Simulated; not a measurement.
Results of a calculation; reference values are marked as such.
All-electron atom: No in [Rn] 5f14 7s2.

Code: a radial shooting solver on a logarithmic mesh with Libxc functionals. Model: Dirac Kohn-Sham, BP86, spin-unpolarised, spherical densities, finite nucleus; Fermi nuclear charge, rms radius 5.9 fm (estimated from 0.836 A^(1/3) + 0.57 fm).

Energy parts (hartree):
| part | energy |
|---|---|
| total | -36763.0590 |
| kinetic | 48015.1396 |
| electron-nucleus | -97708.8699 |
| Hartree | 13517.3454 |
| exchange-correlation | -586.6740 |

Orbitals (lengths in bohr, moments of r in powers of bohr; <r^-3> diverges for s and p1/2):
orbital  occ.  eigenvalue (hartree)  <r^-3>
1s1/2       2             -5493.343       -
2s1/2       2             -1068.589       -
2p1/2       2             -1036.089       -
2p3/2       4             -797.6584   51780
3s1/2       2             -278.1561       -
3p1/2       2             -262.8246       -
3p3/2       4             -206.4283   13450
3d3/2       4             -182.3094    2419
3d5/2       6             -171.6491    1739
4s1/2       2             -74.79955       -
4p1/2       2             -67.57746       -
4p3/2       4             -52.13397    3757
4d3/2       4             -40.75468   648.4
4d5/2       6             -38.04620   451.6
4f5/2       6             -23.05398   118.3
4f7/2       8             -22.29270   109.0
5s1/2       2             -17.24991       -
5p1/2       2             -14.21913       -
5p3/2       4             -10.15193   981.8
5d3/2       4              -5.72132   146.2
5d5/2       6              -5.12476   99.55
5f5/2       6              -0.26017   14.12
5f7/2       8              -0.17449   12.41
6s1/2       2              -2.32868       -
6p1/2       2              -1.42321       -
6p3/2       4              -0.81857   130.6
7s1/2       2              -0.15832       -

The highest occupied level is 7s1/2 at -4.308 eV. Summed over all electrons, <r^2> = 84.62 bohr^2, which gives a Langevin (diamagnetic) susceptibility term of -67 x 10^-6 cm^3/mol. The electron density at the nucleus is 1.45e+07 e/bohr^3. For comparison, the ionisation energy in NIST's Atomic Spectra Database is 6.626 eV (measured). In exact Kohn-Sham theory the highest level is minus the ionisation energy, but local and semilocal functionals leave it too shallow, through self-interaction and a potential that decays too fast; potentials with the right tail come closer.

Cost: the calculation behind this needed 0.25 s of wall time on one thread (processor not recorded).
